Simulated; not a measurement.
Reactions of C2H9FSi2 (`CC[SiH](F)[SiH3]`).

Gas-phase electronic energies from the program, PBE0-D4/def2-TZVP geometries. CBS: MP2 limit from def2 TZ/QZ plus the TZ coupled-cluster correction, frozen cores. This one scheme is used for every species. DFT in def2-TZVPP. Triplets are unrestricted, without spin–orbit coupling. For Br, Ga outer-core shells are correlated without core-valence functions, which leaves a few kJ/mol of doubt a bond. Scalar relativity is left out up to krypton. One conformer a species, not always the lowest.

```json
{"reaction": "`CC[SiH](F)[SiH3]` + `N[SiH](F)Br` → `F[SiH](Br)N[SiH3]` + `CC[SiH2]F`", "r2SCAN-D4 (eV)": "-0.54"}
{"reaction": "`CC[SiH](F)[SiH3]` + H₂O → `O[SiH](F)[SiH3]` + ethane", "r2SCAN-D4 (eV)": "-1.16"}
{"reaction": "`CC[SiH](F)[SiH3]` + `[F][AlH][SH]` → `[F][AlH][S][SiH3]` + `CC[SiH2]F`", "r2SCAN-D4 (eV)": "-0.65"}
{"reaction": "`CC[SiH](F)[SiH3]` → `C[SiH](F)[SiH3]` + `[CH2]` (triplet)", "r2SCAN-D4 (eV)": "4.15"}
{"reaction": "`CC[SiH](F)[SiH3]` + H₂ → `C[SiH](F)[SiH3]` + CH₄", "r2SCAN-D4 (eV)": "-0.84"}
{"reaction": "`CC[SiH](F)[SiH3]` + `CCCCCCCC#N` → `CCCCCCCCCC#N` + `F[SiH2][SiH3]`", "r2SCAN-D4 (eV)": "0.66"}
{"reaction": "`CC[SiH](F)[SiH3]` + `BN(C)C` → `CN(C)B[SiH3]` + `CC[SiH2]F`", "r2SCAN-D4 (eV)": "0.13"}
{"reaction": "`CC[SiH](F)[SiH3]` + `[NH2][GaH][OH]` → `[NH2][GaH][O][SiH3]` + `CC[SiH2]F`", "r2SCAN-D4 (eV)": "-1.09"}
{"reaction": "`CC[SiH](F)[SiH3]` + `C[SiH2]F` → `F[SiH2]C[SiH3]` + `CC[SiH2]F`", "r2SCAN-D4 (eV)": "-0.02"}
{"reaction": "`CC[SiH](F)[SiH3]` + `C=CC=S` → `C=CC(C)=S` + `C[SiH](F)[SiH3]`", "r2SCAN-D4 (eV)": "-0.24"}
```

Task: Give the CCSD(T)/CBS values in the same order. (Estimate.)

Result: the program gave: -0.63, -1.11, -0.70, 4.40, -0.81, 0.59, 0.10, -1.16, -0.09, -0.22 eV.

Largest T1 diagnostic: 0.017, for `C=CC(C)=S`.

Wall-clock times of runs on species here (2 to 30 atoms): PBE0-D4/def2-TZVPP single point (24 runs), 0.05 to 19 s each on 2 to 5 threads, plus one NVIDIA H100 GPU for 2 of the runs; PBE0-D4/def2-TZVP vibrational analysis (18 runs), 0.15 s to 5 min each on 2 to 4 threads, plus one NVIDIA H100 GPU for one of the runs. They ran on various AMD EPYC, Arm Neoverse and Intel Xeon processors (where recorded). Some hosts and some GPUs were shared with other jobs. The program was a development build.
